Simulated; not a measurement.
# Cost against result

Saddle point of CH10OSi2, singlet (Si₂H₆O ([SiH3][O][SiH3]) + CH₄ → CH₈OSi₂ ([CH3][SiH2][O][SiH3]) + H₂; bonds formed: Si1–C8, H2–H7; bonds broken: Si1–H2, H7–C8), PBE0-D4/def2-TZVP structure:

Si1  (-0.234, 0.805, 0.181)
H2  (1.082, -0.305, 0.003)
O3  (-0.967, -0.383, 1.054)
Si4  (-0.408, -1.772, 1.744)
H5  (-1.486, 1.523, -0.200)
H6  (0.678, 1.750, 0.861)
H7  (0.842, 0.241, -0.915)
C8  (0.320, 1.085, -1.891)
H9  (0.779, -1.513, 2.600)
H10  (-1.510, -2.311, 2.578)
H11  (-0.047, -2.769, 0.703)
H12  (0.270, 2.173, -1.861)
H13  (-0.545, 0.676, -2.415)
H14  (1.227, 0.799, -2.441)
(Å)

Barriers are electronic and count from the start structure reached by relaxing down the imaginary mode.

Program: an electronic-structure code. Basis: as named in each row. Cores are frozen in the correlated methods. B3LYP uses VWN-RPA correlation. Extrapolation: Hartree–Fock as exp(−7.88 √X), correlation as X^−2.97.

Times are rough, for one single point on 8 threads of a shared host (Arm Neoverse V1).

The estimate by CCSD(T) at an estimated basis limit (MP2 extrapolated from triple and quadruple zeta, plus CCSD(T) − MP2 in triple zeta) is 3.205 eV.

| method | basis | time (s) | barrier (eV) | method less estimate |
| --- | --- | --- | --- | --- |
| HF | STO-3G | under 1 | 6.635 | 3.430 |
| PBE-D4 | STO-3G | under 1 | 4.394 | 1.189 |
| SPW92 | def2-SVP | under 1 | 2.380 | -0.825 |
| B3LYP-D4 | 6-31G | under 1 | 3.934 | 0.729 |
| PBE-D4 | def2-SVP | under 1 | 2.775 | -0.429 |
| PBE0-D4 | def2-SVP | under 1 | 3.012 | -0.193 |
| SPW92 | def2-TZVPP | under 1 | 2.322 | -0.883 |
| PBE-D4 | def2-TZVPP | 1 | 2.720 | -0.485 |
| BLYP-D4 | def2-TZVPP | 1 | 3.045 | -0.160 |
| B3LYP-D4 | def2-TZVPP | 2 | 3.193 | -0.012 |
| BHLYP-D4 | def2-TZVPP | 2 | 3.455 | 0.251 |
| PBE0-D4 | def2-TZVPP | 2 | 2.933 | -0.272 |
| CAM-B3LYP-D4 | def2-TZVPP | 2 | 3.276 | 0.071 |
| r2SCAN-D4 | def2-TZVPP | 3 | 2.898 | -0.306 |
| wB97M-V | def2-SVP | 3 | 3.190 | -0.014 |
| CCSD(T) | def2-SVP | 3 | 3.505 | 0.300 |
| r2SCAN0-D4 | def2-TZVPP | 3 | 3.047 | -0.158 |
| B2PLYP | def2-TZVPP | 4 | 3.285 | 0.080 |
| RPA on PBE | def2-TZVPP | 4 | 3.282 | 0.077 |
| PBE-QIDH | def2-TZVPP | 4 | 3.126 | -0.078 |
| wB97X-V | def2-TZVPP | 5 | 3.220 | 0.016 |
| wB97M-V | def2-TZVPP | 6 | 3.144 | -0.061 |
| B97M-V | def2-TZVPP | 6 | 3.006 | -0.198 |
| MP2 | def2-QZVPP | 16 | 3.169 | -0.036 |
| CCSD(T) | def2-TZVPP | 110 | 3.250 | 0.046 |

All methods are single points on the PBE0-D4 structures.

The T1 diagnostic stays at or below 0.012.

Labels in which every atom is bracketed show which atoms are joined, not bond orders.
